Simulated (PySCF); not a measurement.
A PySCF script (with the pyscf-properties extension) for the NMR shieldings of `O=C(Cl)[C@H]1C[C@@H](C(F)(F)F)C1`, C₆H₆ClF₃O, on a GFN2-xTB geometry:

```python
import basis_set_exchange as bse
import numpy as np
from pyscf import gto, dft
from pyscf.prop import nmr

atoms = """
O     2.104099   -1.735790    1.003985
C     2.114591   -0.683292    0.465058
Cl    3.324091    0.535456    0.896844
C     1.198541   -0.173663   -0.598229
C    -0.098282   -0.978588   -0.799779
C    -0.918464    0.309228   -0.607454
C    -1.978041    0.243116    0.473322
F    -2.968239   -0.604346    0.154064
F    -1.491585   -0.161114    1.653380
F    -2.550148    1.439412    0.686707
C     0.362755    1.069506   -0.220448
H     1.778883   -0.027424   -1.510301
H    -0.255689   -1.712938   -0.011649
H    -0.210666   -1.461673   -1.766016
H    -1.400267    0.675296   -1.514797
H     0.413854    1.314037    0.838674
H     0.567570    1.964806   -0.800319
"""
names = dict.fromkeys(["O", "C", "Cl", "F", "H"], "pcSseg-1")
basis = {el: gto.basis.parse(bse.get_basis(n, elements=[el], fmt="nwchem")) for el, n in names.items()}
mol = gto.M(atom=atoms, basis=basis, charge=0, verbose=0)
mf = dft.RKS(mol, xc="PBE0")
mf.grids.level = 2
mf.grids.alignment = dft.numint.BLKSIZE   # the property module wants whole blocks of grid points
mf.conv_tol = 1e-9
mf.kernel()

calc = nmr.RKS(mf)   # GIAO
C = mf.mo_coeff
Co = C[:, mf.mo_occ > 0]
resp = mf.gen_response(singlet=True, hermi=2)
def vind(x):   # induced exchange potential for any number of trial vectors
    d = np.einsum("pi,xij,qj->xpq", C, 2 * x.reshape(-1, C.shape[1], Co.shape[1]), Co, optimize=True)
    return np.einsum("xpq,pi,qj->xij", resp(d - d.transpose(0, 2, 1)), C, Co, optimize=True).ravel()
mo1, _ = nmr.rhf.solve_mo1(calc, with_cphf=vind)
sigma = calc.kernel(mo1)
for i, s in enumerate(sigma):   # ppm
    w = np.linalg.eigvalsh((s + s.T) / 2)
    print("%2d %-2s iso %8.1f  s11 %8.1f  s22 %8.1f  s33 %8.1f" % (i, mol.atom_pure_symbol(i), w.mean(), *w))
```

Task: What does it print?

Result: 
```
 0 O  iso   -253.5  s11   -638.2  s22   -382.7  s33    260.3
 1 C  iso      1.5  s11   -109.9  s22     46.5  s33     68.0
 2 Cl iso    518.0  s11    138.5  s22    459.6  s33    955.9
 3 C  iso    143.3  s11    124.7  s22    131.8  s33    173.4
 4 C  iso    162.6  s11    147.6  s22    157.9  s33    182.4
 5 C  iso    153.1  s11    137.5  s22    151.5  s33    170.4
 6 C  iso     50.8  s11     47.3  s22     47.7  s33     57.5
 7 F  iso    261.4  s11    177.0  s22    263.1  s33    344.2
 8 F  iso    271.3  s11    189.2  s22    278.1  s33    346.7
 9 F  iso    260.5  s11    175.9  s22    261.3  s33    344.4
10 C  iso    158.4  s11    137.0  s22    154.8  s33    183.6
11 H  iso     28.5  s11     24.9  s22     28.4  s33     32.3
12 H  iso     28.9  s11     25.7  s22     28.5  s33     32.5
13 H  iso     29.4  s11     25.4  s22     26.9  s33     36.0
14 H  iso     29.0  s11     25.1  s22     28.5  s33     33.4
15 H  iso     29.2  s11     25.3  s22     30.2  s33     32.0
16 H  iso     29.0  s11     24.8  s22     27.4  s33     34.7
```

These numbers come from an equivalent density-fitted implementation of the same equations, which agrees with the script to about 0.01 ppm for H and up to a few tenths of a ppm for heavy atoms, so last digits may differ.

Size and cost of the density-fitted run: 224 basis functions, 68 s wall time on 1 thread of an x86-64 server CPU, shared host.
